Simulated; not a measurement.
Neutral meitnerium, 109 electrons, occupied as [Rn] 5f14 6d7 7s2 (a chosen configuration; the ground configuration is not known). Method: Dirac Kohn-Sham, PBEsol, spin-unpolarised, spherical densities, finite nucleus; open shells are shared between the two j in proportion to 2j + 1; Fermi nuclear charge, rms radius 6.02 fm (estimated from 0.836 A^(1/3) + 0.57 fm); computed with a radial shooting solver on a logarithmic mesh with Libxc functionals.

X-ray form factor f0, the Fourier transform of the density (f0(0) = 109):

sin(theta)/lambda (1/angstrom)  f0 (electrons)
0.05                                   107.541
0.1                                    103.726
0.15                                    98.703
0.2                                     93.390
0.25                                    88.234
0.3                                     83.376
0.4                                     74.606
0.5                                     67.033
0.6                                     60.574
0.8                                     50.500
1                                       43.255
1.25                                    36.698
1.5                                     31.690
2                                       23.864

Timing: the calculation behind this needed 3.2 s of wall time on one thread (processor not recorded).
